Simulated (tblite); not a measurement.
Compound: C8H11OP.
Geometry (GFN2-xTB, Å), atoms numbered from 1 in this order:
```xyz
21
C8H11OP angstrom
C      1.5419    1.7795    1.6366
C      1.9601    0.9238    0.9114
C      2.4344   -0.1098    0.0328
P      1.0670   -1.0981   -0.7326
O      1.5893   -2.1523   -1.6113
C     -0.1380    0.0716   -1.3955
C     -1.1749    0.2269   -0.5777
C     -2.3495    1.1097   -0.8264
C     -1.1346   -0.5372    0.7214
C     -0.0603   -1.6199    0.6305
H      1.1898    2.5341    2.2742
H      3.0695   -0.8256    0.5656
H      3.0136    0.3128   -0.7947
H     -0.0263    0.5541   -2.3520
H     -2.2409    1.6517   -1.7616
H     -3.2627    0.5163   -0.8669
H     -2.4560    1.8254   -0.0120
H     -0.8961    0.1666    1.5228
H     -2.1162   -0.9641    0.9406
H      0.4665   -1.7715    1.5726
H     -0.4857   -2.5769    0.3188
```

Computed values, GFN2-xTB/tblite, gas phase, harmonic and unscaled. This tight-binding method is rough: wavenumbers can miss measured ones by several per cent, in bad cases by 10 to 20. One conformer, not necessarily the lowest.

Harmonic wavenumbers (cm⁻¹): 40.4, 72.2, 106.2, 122.2, 124.0, 207.4, 241.6, 271.7, 295.0, 325.0, 354.7, 394.4, 429.8, 452.7, 532.2, 624.1, 634.0, 688.8, 728.9, 754.9, 776.5, 792.1, 849.5, 880.1, 928.8, 1005.9, 1007.8, 1014.4, 1054.1, 1066.3, 1101.0, 1106.8, 1166.9, 1170.8, 1223.3, 1243.0, 1275.9, 1318.5, 1389.4, 1396.5, 1430.7, 1462.8, 1471.7, 1472.6, 1683.4, 2291.0, 2917.1, 2929.4, 2950.1, 2964.8, 2973.1, 2985.2, 3003.3, 3017.3, 3054.5, 3098.1, 3399.5.

A = 1392, B = 1123, C = 803.6 MHz; mass 154.055 u (most abundant isotopes); point group C1, symmetry number 1.

Task: What is the zero-point energy?

Result: ½Σν̃ = 36136 cm⁻¹ = 103.32 kcal/mol.

Task: Entropy at 273.15 K, 1 bar (ideal gas, RRHO, classical rotation)?

Result: Translation 40.60, rotation 29.67, vibration 31.62: S = 101.9 cal/(mol K).

Task: And Cp and H(273.15 K) − H(0)?

Result: Cp = 41.59 cal/(mol K), of which vibrations give 33.64 (their classical limit is 57 R = 113.3); H(273.15 K) − H(0) = 6.80 kcal/mol without the zero-point energy, 4.62 from vibrations.

Task: Blend soft modes into free rotors: weight 1/[1 + (100 cm⁻¹/ν̃)⁴] for the oscillator and the rest for a rotor with moment μB/(μ + B), μ = h/(8π²ν), B = 10⁻⁴⁴ kg m². What vibrational entropy results?

Result: 29.25 cal/(mol K) in place of 31.62, which changes −T·S at 273.15 K by +0.65 kcal/mol.

Task: How do the functions run with temperature in this model?

Result: 
| T (K) | S (cal/(mol K)) | Cp (cal/(mol K)) | H − H(0) (kcal/mol) | G − H(0) (kcal/mol) | ln q(vib) |
| --- | --- | --- | --- | --- | --- |
| 150 | 81.8 | 26.9 | 2.58 | -9.69 | 3.55 |
| 250 | 98.3 | 38.8 | 5.87 | -18.72 | 6.67 |
| 298.15 | 105.7 | 44.6 | 7.87 | -23.63 | 8.17 |
| 400 | 120.4 | 55.8 | 13.00 | -35.15 | 11.33 |
| 600 | 146.4 | 72.5 | 25.94 | -61.88 | 17.39 |
| 900 | 179.0 | 88.3 | 50.27 | -110.86 | 25.86 |

q(vib) and H(0) count from the zero-point level.

Task: What must be added to the electronic energy to get the Gibbs energy at 273.15 K and 1 bar?

Result: ZPE + [H(273.15 K) − H(0)] − T·S = 103.32 + 6.80 − 27.83 = 82.29 kcal/mol.

Task: Which modes carry the vibrational entropy at 273.15 K?

Result: 40.4 cm⁻¹: 5.07; 72.2 cm⁻¹: 3.92; 106.2 cm⁻¹: 3.17; 122.2 cm⁻¹: 2.90; 124.0 cm⁻¹: 2.87; 207.4 cm⁻¹: 1.91 cal/(mol K); the other 51 give 11.79 together.

Hindered rotation and anharmonicity are outside this model. Other conformers, if any are populated, would add a mixing term that is left out. The structure is chiral; the term R ln 2 for an equal mix with its mirror image is left out.

Timing: the GFN2-xTB harmonic vibrations run behind this (21 atoms in its input) took 0.93 s (wall time) on one thread of Arm Neoverse V2. The host was shared, so the time is rough.
